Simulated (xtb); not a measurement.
xtb input (GFN1-xTB):

```bash
xtb mol.xyz --gfn 1 --sp --chrg 1 --uhf 1
```
mol.xyz:
```
4

Zr     0.07446506    -0.07236813    -0.20282973
O     -1.49230211    -1.09595981     0.28799239
F     -0.41547649     1.70427544    -0.38944681
F      1.41101142    -0.40845280     1.03491903
```

Output:

```
           -------------------------------------------------
          |                Calculation Setup                |
           -------------------------------------------------

           -------------------------------------------------
          |                 G F N 1 - x T B                 |
           -------------------------------------------------

        Reference                      10.1021/acs.jctc.7b00118
      * Hamiltonian:
        H0-scaling (s, p, d)           1.850000    2.250000    2.000000
        zeta-weighting                 0.000000
      * Dispersion:
        s8                             2.400000
        a1                             0.630000
        a2                             5.000000
        s9                             0.000000
      * Repulsion:
        kExp                           1.500000
        rExp                           1.000000
      * Coulomb:
        alpha                          2.000000
        third order                    atomic
        anisotropic                    false
      * Halogen bond correction:
        rad-scale                      1.300000
        damping                        0.440000

          ...................................................
          :                      SETUP                      :
          :.................................................:
          :  # basis functions                  22          :
          :  # atomic orbitals                  21          :
          :  # shells                            9          :
          :  # electrons                        23          :
          :  # halogen bonds                     0          :
          :  max. iterations                   250          :
          :  Hamiltonian                  GFN1-xTB          :
          :  restarted?                      false          :
          :  GBSA solvation                  false          :
          :  PC potential                    false          :
          :  electronic temp.          300.0000000     K    :
          :  accuracy                    1.0000000          :
          :  -> integral cutoff          0.2500000E+02      :
          :  -> integral neglect         0.1000000E-07      :
          :  -> SCF convergence          0.1000000E-05 Eh   :
          :  -> wf. convergence          0.2000000E-04 e    :
          :  Broyden damping             0.4000000          :
          :  net charge                          1          :
          :  unpaired electrons                  1          :
          ...................................................

 iter      E             dE          RMSdq      gap      omega  full diag
   1    -15.8970481 -0.158970E+02  0.755E+00    3.91       0.0  T
   2    -15.8474044  0.496437E-01  0.490E+00    2.79       1.0  T
   3    -15.5510004  0.296404E+00  0.715E+00    3.62       1.0  T
   4    -15.8967857 -0.345785E+00  0.153E+00    3.87       1.0  T
   5    -15.9114514 -0.146657E-01  0.306E-01    3.64       1.0  T
   6    -15.9118983 -0.446894E-03  0.117E-01    3.62       1.0  T
   7    -15.9118939  0.442493E-05  0.878E-02    3.60       1.0  T
   8    -15.9119443 -0.504276E-04  0.374E-02    3.60       1.3  T
   9    -15.9119555 -0.111971E-04  0.725E-03    3.60       6.9  T
  10    -15.9119557 -0.185442E-06  0.548E-03    3.60       9.1  T
  11    -15.9119559 -0.249745E-06  0.508E-05    3.60     985.2  T
  12    -15.9119559  0.552729E-09  0.263E-04    3.60     190.0  T
  13    -15.9119559 -0.442899E-09  0.126E-04    3.60     396.2  T

   *** convergence criteria satisfied after 13 iterations ***

         #    Occupation            Energy/Eh            Energy/eV
      -------------------------------------------------------------
         1        2.0000           -1.0779261             -29.3319
       ...           ...                  ...                  ...
         6        2.0000           -0.7675513             -20.8861
         7        2.0000           -0.7657716             -20.8377
         8        2.0000           -0.7611635             -20.7123
         9        2.0000           -0.7596398             -20.6709
        10        1.9987           -0.7538996             -20.5147
        11        1.7965           -0.7489032             -20.3787
        12        1.2049           -0.7463185             -20.3084 (HOMO)
        13                         -0.6139547             -16.7066 (LUMO)
        14                         -0.6040546             -16.4372
        15                         -0.6038561             -16.4318
        16                         -0.5611396             -15.2694
        17                         -0.5545215             -15.0893
       ...                                ...                  ...
        21                          0.0262961               0.7156
      -------------------------------------------------------------
                  HL-Gap            0.1323638 Eh            3.6018 eV
             Fermi-level           -0.7138718 Eh          -19.4254 eV

 SCC (total)                   0 d,  0 h,  0 min,  0.004 sec
 SCC setup                      ...        0 min,  0.000 sec (  2.193%)
 Dispersion                     ...        0 min,  0.000 sec (  1.042%)
 classical contributions        ...        0 min,  0.000 sec (  0.449%)
 integral evaluation            ...        0 min,  0.001 sec ( 21.680%)
 iterations                     ...        0 min,  0.002 sec ( 45.354%)
 molecular gradient             ...        0 min,  0.001 sec ( 26.279%)
 printout                       ...        0 min,  0.000 sec (  2.694%)

         :::::::::::::::::::::::::::::::::::::::::::::::::::::
         ::                     SUMMARY                     ::
         :::::::::::::::::::::::::::::::::::::::::::::::::::::
         :: total energy             -15.882874123047 Eh    ::
         :: gradient norm              0.076601999214 Eh/a0 ::
         :: HOMO-LUMO gap              3.601801729595 eV    ::
         ::.................................................::
         :: SCC energy               -15.911955919983 Eh    ::
         :: -> electrostatic           0.253056807862 Eh    ::
         :: repulsion energy           0.029773148200 Eh    ::
         :: dispersion energy         -0.000691351264 Eh    ::
         :: halogen bond corr.         0.000000000000 Eh    ::
         :: add. restraining           0.000000000000 Eh    ::
         :: total charge               1.000000000000 e     ::
         :::::::::::::::::::::::::::::::::::::::::::::::::::::

           -------------------------------------------------
          |                Property Printout                |
           -------------------------------------------------

    * Orbital Energies and Occupations

         #    Occupation            Energy/Eh            Energy/eV
      -------------------------------------------------------------
         1        2.0000           -1.0779261             -29.3319
         2        2.0000           -1.0713586             -29.1532
         3        2.0000           -0.9947461             -27.0684
         4        2.0000           -0.7788304             -21.1931
         5        2.0000           -0.7703082             -20.9612
         6        2.0000           -0.7675513             -20.8861
         7        2.0000           -0.7657716             -20.8377
         8        2.0000           -0.7611635             -20.7123
         9        2.0000           -0.7596398             -20.6709
        10        1.9987           -0.7538996             -20.5147
        11        1.7965           -0.7489032             -20.3787
        12        1.2049           -0.7463185             -20.3084 (HOMO)
        13                         -0.6139547             -16.7066 (LUMO)
Note: The following floating-point exceptions are signalling: IEEE_DENORMAL
normal termination of xtb
        14                         -0.6040546             -16.4372
        15                         -0.6038561             -16.4318
        16                         -0.5611396             -15.2694
        17                         -0.5545215             -15.0893
        18                         -0.4135738             -11.2539
        19                         -0.1664495              -4.5293
        20                         -0.1589313              -4.3247
        21                          0.0262961               0.7156
      -------------------------------------------------------------
                  HL-Gap            0.1323638 Eh            3.6018 eV
             Fermi-level           -0.7138718 Eh          -19.4254 eV

  Mulliken/CM5 charges         n(s)   n(p)   n(d)
     1Zr    1.85920  2.37581   0.394  0.896  0.851
     2O    -0.33810 -0.52687   1.698  4.640  0.000
     3F    -0.26055 -0.42447   1.764  5.497  0.000
     4F    -0.26055 -0.42447   1.764  5.497  0.000

Wiberg/Mayer (AO) data.
largest (>0.10) Wiberg bond orders for each atom

 ---------------------------------------------------------------------------
     #   Z sym  total        # sym  WBO       # sym  WBO       # sym  WBO
 ---------------------------------------------------------------------------
     1  40 Zr   3.608 --     2 O    1.451     3 F    1.079     4 F    1.079
     2   8 O    1.676 --     1 Zr   1.451     4 F    0.113     3 F    0.113
     3   9 F    1.234 --     1 Zr   1.079     2 O    0.113
     4   9 F    1.234 --     1 Zr   1.079     2 O    0.113
 ---------------------------------------------------------------------------

Topologies differ in total number of bonds
Writing topology from bond orders to xtbtopo.mol

 dipole moment from electron density (au)
     X       Y       Z
   1.3655  -0.2397  -2.1065  total (Debye):    6.410

           -------------------------------------------------
          | TOTAL ENERGY              -15.882874123047 Eh   |
          | GRADIENT NORM               0.076601999214 Eh/α |
          | HOMO-LUMO GAP               3.601801729595 eV   |
           -------------------------------------------------

------------------------------------------------------------------------
------------------------------------------------------------------------
 total:
 SCF:
```
